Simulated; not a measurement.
Results of a calculation; reference values are marked as such.
All-electron atom: Br in [Ar] 3d9 4s2 4p6 (not the ground configuration).

Code: a radial shooting solver on a logarithmic mesh with Libxc functionals. Model: scalar-relativistic Kohn-Sham, Wu-Cohen GGA, spin-unpolarised, spherical densities, finite nucleus; Fermi nuclear charge, rms radius 4.1629 fm.

Energy parts (eV):
part                       energy
total                  -70844.962
kinetic                 72379.062
electron-nucleus      -170496.079
Hartree                 29745.734
exchange-correlation    -2473.678

Orbitals (lengths in bohr, moments of r in powers of bohr; r(90%) holds 90 % of the orbital's charge):
[
 {"orbital": "1s", "occ.": "2", "eigenvalue (eV)": "-13330.23", "r(90%)": "0.0765", "<r^4>": "0.00001562", "<1/r>": "35.65"},
 {"orbital": "2s", "occ.": "2", "eigenvalue (eV)": "-1749.428", "r(90%)": "0.293", "<r^4>": "0.003103", "<1/r>": "7.894"},
 {"orbital": "2p", "occ.": "6", "eigenvalue (eV)": "-1545.395", "r(90%)": "0.270", "<r^4>": "0.002249", "<1/r>": "7.728"},
 {"orbital": "3s", "occ.": "2", "eigenvalue (eV)": "-250.4776", "r(90%)": "0.813", "<r^4>": "0.1872", "<1/r>": "2.615"},
 {"orbital": "3p", "occ.": "6", "eigenvalue (eV)": "-185.8636", "r(90%)": "0.850", "<r^4>": "0.2225", "<1/r>": "2.468"},
 {"orbital": "3d", "occ.": "9", "eigenvalue (eV)": "-79.0679", "r(90%)": "0.936", "<r^4>": "0.3439", "<1/r>": "2.202"},
 {"orbital": "4s", "occ.": "2", "eigenvalue (eV)": "-22.3788", "r(90%)": "2.39", "<r^4>": "14.11", "<1/r>": "0.8330"},
 {"orbital": "4p", "occ.": "6", "eigenvalue (eV)": "-9.1566", "r(90%)": "3.04", "<r^4>": "37.97", "<1/r>": "0.6742"}
]

The highest occupied level is 4p at -9.157 eV. The electron density at the nucleus is 4.497e+04 e/bohr^3 (large components only). Summed over all electrons, <r^2> = 40.15 bohr^2, which gives a Langevin (diamagnetic) susceptibility term of -31.8 x 10^-6 cm^3/mol.

Time and hardware: the calculation behind this needed 0.08 s (wall time) on one thread (processor not recorded).
